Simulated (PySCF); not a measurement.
Several orderings of computed values.

Species are written as SMILES; each is one conformer at its optimised geometry, gas phase, non-relativistic unless stated. Electronic properties by PySCF.

Dipoles, sizes and rotational constants follow the conformer. The torsions of the flexible species, by atom-mapped SMILES:
- `[CH3:1][CH2:2][C@H:3]([CH3:4])[n:5]1[n:6][n:7][cH:8][c:9]1[CH3:10]`: C1–C2–C3–C4 -175°, C2–C3–N5–N6 59°
- `[CH2:1]=[c:2]1[o:3][c:4](=[CH2:5])[c:6]([CH:7]=[O:8])[c:9]1[SiH3:10]`: C4–C6–C7–O8 180°
- `[O:1]=[C:2]([CH:3]1[CH2:4][CH2:5]1)[CH:6]1[CH2:7][CH2:8]1`: O1–C2–C3–C4 27°, O1–C2–C6–C7 -34°
- `[CH3:1][C:2](=[O:3])[c:4]1[cH:5][cH:6][c:7]([F:8])[cH:9][cH:10]1`: C1–C2–C4–C5 179°
- `[CH3:1][CH2:2][C:3]([CH3:4])([CH3:5])[C:6](=[O:7])[Cl:8]`: C1–C2–C3–C4 -62°, C2–C3–C6–O7 -122°
- `[O:1]=[C:2]([Cl:3])[c:4]1[cH:5][c:6]([CH:7]2[CH2:8][CH2:9]2)[cH:10][o:11]1`: O1–C2–C4–C5 2°, C5–C6–C7–C8 147°
- `[CH:1]#[C:2]/[CH:3]=[CH:4]/[CH:5]=[S:6]`: C3–C4–C5–S6 180°
- `[CH3:1][CH2:2][NH:3][Si@@H:4]([NH:5][CH3:6])[C:7]([F:8])([F:9])[F:10]`: C1–C2–N3–Si4 83°, C2–N3–Si4–N5 72°, N3–Si4–N5–C6 168°, N3–Si4–C7–F8 -66°
- `[F:1][CH2:2][Si:3]([SiH3:4])([SiH3:5])[CH2:6][S:7][SiH3:8]`: F1–C2–Si3–Si4 -176°, C2–Si3–C6–S7 -179°, Si3–C6–S7–Si8 180°

The conformers of `N[SiH2]NCCCC(F)(F)F` aren't listed.

Problem. Rank by dipole moment, lowest first (PBE0/pcSseg-1 at GFN2-xTB geometries).
A. `O1C([C@]2(C[C@H](C2)C)C1)=O`
B. `O=C(C1CC1)C1CC1`
C. `C=c1oc(=C)c(C=O)c1[SiH3]`
D. `CC[C@H](C)n1nncc1C`

Solution. C (1.17 D), B (2.73 D), A (4.37 D), D (4.88 D).

Problem. Rank by HOMO energy, highest first (PBE0/pcSseg-1 at GFN2-xTB geometries).
A. `O=C(Cl)c1cc(C2CC2)co1`
B. `CCC(C)(C)C(=O)Cl`
C. `CC(=O)C1=CC=C(F)C=C1`
D. `C#C/C=C/C=S`
E. `C[C@H]1C[C@]2(COC2=O)C1`

Solution. D (-6.59 eV), A (-7.20 eV), C (-7.50 eV), E (-7.88 eV), B (-8.31 eV).

Problem. Rank by HOMO–LUMO gap, lowest first (PBE0/pcSseg-1 at GFN2-xTB geometries).
A. `[SiH3]SC[Si]([SiH3])([SiH3])CF`
B. `O=C(C1CC1)C1CC1`
C. `C[C@H]1C[C@]2(COC2=O)C1`
D. `N[SiH2]NCCCC(F)(F)F`
E. `CC[C@@H](n1c(C)cnn1)C`
F. `CC(=O)c1ccc(F)cc1`
G. `ClC(c1occ(C2CC2)c1)=O`
H. `CCN[Si@@H](NC)C(F)(F)F`

Solution. G (5.13 eV), F (5.79 eV), A (6.24 eV), B (6.77 eV), E (7.34 eV), H (7.47 eV), D (7.72 eV), C (8.04 eV).

Problem. Rank by smallest rotational constant, lowest first (GFN2-xTB).
A. `O=Cc1c(oc(=C)c1[SiH3])=C`
B. `CCN[Si@@H](NC)C(F)(F)F`
C. `FC1=CN=C(F)[N-]1`
D. `C(=C\C=S)/C#C`
E. `CCC(C)(C)C(=O)Cl`
F. `CC[C@H](C)n1nncc1C`

Solution. B (0.576 GHz), A (0.669 GHz), D (0.960 GHz), F (1.018 GHz), E (1.285 GHz), C (1.636 GHz).

Run times: 12 timed runs behind this (PBE0/pcSseg-1 NMR shielding; inputs of 8 to 23 atoms) took 7.1 to 96 s of wall time each (median 46 s), on one thread of various Arm Neoverse and Intel Xeon processors (where recorded). Some hosts were shared with other jobs.
